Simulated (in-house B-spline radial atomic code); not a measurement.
Whole-atom quantities along the 58-electron series, configuration [Kr] 4d10 4f12. Breit and QED terms are first order and not part of the total energy; the density at the nucleus is averaged over the nuclear charge. Computed with a radial B-spline atomic code at the basis-set limit: Dirac-Hartree-Fock, average of the configuration, finite nuclei.

For ions that NIST doesn't list, the configuration is carried over from the isoelectronic series.

```tsv
ion	Z	E/Z² (Eh)	Σ<r²> (bohr²)	n(0)/Z³ (bohr⁻³)	Lamb diamagnetic shielding (ppm)	repulsion over attraction	Breit energy (eV)	vacuum polarisation (eV)	Dirac less non-relativistic energy (Eh)
Lr45+	103	-3.4439	3.0039	12.225	16134.4	0.093204	1488.95	-436.02	-4118.29
Rf46+	104	-3.4628	2.9146	12.929	16435.7	0.091962	1544.09	-465.07	-4323.04
Db47+	105	-3.4818	2.829	13.682	16744.5	0.090723	1601.03	-496.19	-4537.05
Sg48+	106	-3.5011	2.747	14.489	17061.3	0.089489	1659.83	-529.54	-4760.74
Bh49+	107	-3.5207	2.6684	15.354	17386.4	0.088257	1720.58	-565.31	-4994.57
Hs50+	108	-3.5405	2.5929	16.312	17720.9	0.087026	1783.38	-603.85	-5239.29
Mt51+	109	-3.5606	2.5205	17.196	18062.7	0.085807	1848.12	-644.42	-5493.85
Ds52+	110	-3.5809	2.4508	18.19	18415	0.084588	1915.09	-688.21	-5760.36
Rg53+	111	-3.6017	2.3839	19.346	18779.2	0.083363	1984.47	-735.79	-6039.89
Cn54+	112	-3.6227	2.3195	20.53	19153.6	0.082144	2056.17	-786.61	-6331.69
Fl56+	114	-3.6659	2.1978	23.189	19939.2	0.079705	2207.25	-900.23	-6956.42
Mc57+	115	-3.6881	2.1403	24.733	20352.8	0.078481	2286.96	-964.13	-7291.3
Lv58+	116	-3.7108	2.0848	26.318	20779.5	0.077262	2369.47	-1032.46	-7641.03
Ts59+	117	-3.7339	2.0313	28.083	21222.4	0.076037	2455.12	-1106.6	-8007.77
Og60+	118	-3.7575	1.9797	29.989	21681.7	0.074811	2544	-1186.67	-8391.87
```

**Question.** With what power of Z does the column «vacuum polarisation (eV)» change over this range?

**Answer.** A fit of the logarithm of its size against log Z from Z = 103 to 118 has slope 7.36.

Timing: 30 timed runs behind this took 0.05 to 1.5 s of wall time each (median 0.31 s), on one thread (processor not recorded).
